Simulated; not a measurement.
Results of a calculation; reference values are marked as such.
Species: neutral flerovium. Configuration: [Rn] 5f14 6d10 7p2 7d2 (a chosen configuration; the ground configuration is not known).

Code: a radial shooting solver on a logarithmic mesh with Libxc functionals. Model: Dirac Kohn-Sham, SOGGA, spin-unpolarised, spherical densities, point nucleus; open shells fill j = l - 1/2 first.

Energy parts (hartree):
total: -49947.6863
kinetic: 75225.9377
electron-nucleus: -142046.3279
Hartree: 17593.5718
exchange-correlation: -720.8678

Orbitals (lengths in bohr, moments of r in powers of bohr; <r^-3> diverges for s and p1/2):
orbital  occ.  eigenvalue (hartree)  <r^-3>       <r>  small-component weight
1s1/2       2             -7457.175       -  0.009363                2.20e-01
2s1/2       2             -1530.060       -   0.03849                5.45e-02
2p1/2       2             -1481.511       -   0.02983                5.46e-02
2p3/2       4             -1036.808   79380   0.04370                4.03e-02
3s1/2       2             -411.5028       -    0.1027                1.91e-02
3p1/2       2             -390.3231       -   0.09508                1.90e-02
3p3/2       4             -282.3458   21770    0.1198                1.48e-02
3d3/2       4             -253.4618    3950    0.1020                1.47e-02
3d5/2       6             -235.6267    2584    0.1086                1.38e-02
4s1/2       2             -118.8156       -    0.2207                7.46e-03
4p1/2       2             -108.9016       -    0.2167                7.34e-03
4p3/2       4             -77.95135    6436    0.2617                5.70e-03
4d3/2       4             -63.85164    1147    0.2528                5.47e-03
4d5/2       6             -59.00536   721.7    0.2645                5.15e-03
4f5/2       6             -40.52173   197.6    0.2435                4.79e-03
4f7/2       8             -39.08762   178.2    0.2489                4.66e-03
5s1/2       2             -31.66783       -    0.4354                2.86e-03
5p1/2       2             -27.30294       -    0.4430                2.73e-03
5p3/2       4             -18.31842    1861    0.5304                2.06e-03
5d3/2       4             -12.34728   301.5    0.5586                1.82e-03
5d5/2       6             -11.10517   185.6    0.5839                1.69e-03
5f5/2       6              -4.02327   38.54    0.6671                1.26e-03
5f7/2       8              -3.75266   34.15    0.6829                1.21e-03
6s1/2       2              -6.31495       -    0.8807                8.77e-04
6p1/2       2              -4.72908       -    0.9384                7.72e-04
6p3/2       4              -2.77486   378.4     1.165                5.11e-04
6d3/2       4              -1.02468   41.45     1.463                3.19e-04
6d5/2       6              -0.86032   23.94     1.562                2.79e-04
7s1/2       0              -0.84049       -     2.068                1.63e-04
7p1/2       2              -0.47729       -     2.442                1.14e-04
7p3/2       0              -0.25822   38.31     3.269                6.23e-05
7d3/2       2              -0.04218   1.059     6.603                1.18e-05
7d5/2       0              -0.03799  0.6206     6.959                1.05e-05

The highest occupied level is 7d3/2 at -1.148 eV. The configuration is held as typed, so some empty levels lie below it. Summed over all electrons, <r^2> = 166.2 bohr^2, which gives a Langevin (diamagnetic) susceptibility term of -132 x 10^-6 cm^3/mol.

The calculation behind this needed 0.31 s of wall time on one thread (processor not recorded).
